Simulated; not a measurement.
Reactions of CH6N2Si (`C=N[SiH2]N`).

Program: an electronic-structure code. Geometries: PBE0-D4/def2-TZVP. ΔE: electronic, gas phase. CCSD(T)/CBS adds triple-zeta CCSD(T) − MP2 to the extrapolated MP2 energy (def2 sets, frozen cores). This one scheme is used for every species, atoms too. Functionals use def2-TZVPP. No spin–orbit coupling; open shells (•) take unrestricted orbitals. Spin–orbit coupling would lower the free atoms: a little for C, Si. def2 core potentials past Kr. For Te outer-core shells are correlated without core-valence functions, so the limit isn't a true one: a few kJ/mol of doubt a bond, and 10 to 20 or more in all where bonds break to atoms. One conformer a species, not always the lowest. Close contacts that the SMILES don't draw, and that count in the energies: H···B 1.34 Å in `BB[SiH2]O`.

| reaction | MP2/CBS(def2) (kJ/mol) | HF/CBS(def2) (kJ/mol) | ωB97M-V (kJ/mol) | CCSD(T)/CBS(def2) (kJ/mol) |
| --- | --- | --- | --- | --- |
| `C=N[SiH2]N` + `N[SiH](S)Cl` → `N[SiH2]S[SiH](N)Cl` + `C=N` | -33 | -8 | -31 | -31 |
| `C=N[SiH2]N` + H₂Te → `C=N[SiH2][TeH]` + NH₃ | -24 | 6 | -9 | -17 |
| `C=N[SiH2]N` + `BB[SiH2]O` → `C=N[SiH2][SiH2]O` + `BBN` | -32 | -118 | -48 | -47 |
| `C=N[SiH2]N` + H–F → `N[SiH2]F` + `C=N` | -103 | -125 | -111 | -108 |
| `C=N[SiH2]N` + `N[SiH](O)F` → `N[SiH2]O[SiH](N)F` + `C=N` | -78 | -86 | -80 | -81 |
| `C=N[SiH2]N` → C• + 6 H• + 2 N• + Si• | 3615 | 2497 | 3597 | 3578 |
| `C=N[SiH2]N` + `B1CN1` → `C=N[SiH2]N1BC1` + NH₃ | -28 | -24 | -22 | -27 |
| `C=N[SiH2]N` → `N[SiH]1CN1` | 37 | 79 | 42 | 46 |

Largest T1 diagnostic: 0.014, for `C=N[SiH2]N1BC1`.

Wall times of runs on species here (2 to 13 atoms): PBE0-D4/def2-TZVPP single point (17 runs), 0.15 to 4.4 s each on 2 to 4 threads, plus one NVIDIA H100 GPU for 2 of the runs; PBE0-D4/def2-TZVP vibrational analysis (13 runs), 1.2 s to 3 min each on 2 to 4 threads. They ran on various AMD EPYC, Arm Neoverse and Intel Xeon processors (where recorded). Some hosts and some GPUs were shared, so the times are rough. The program was a development build.
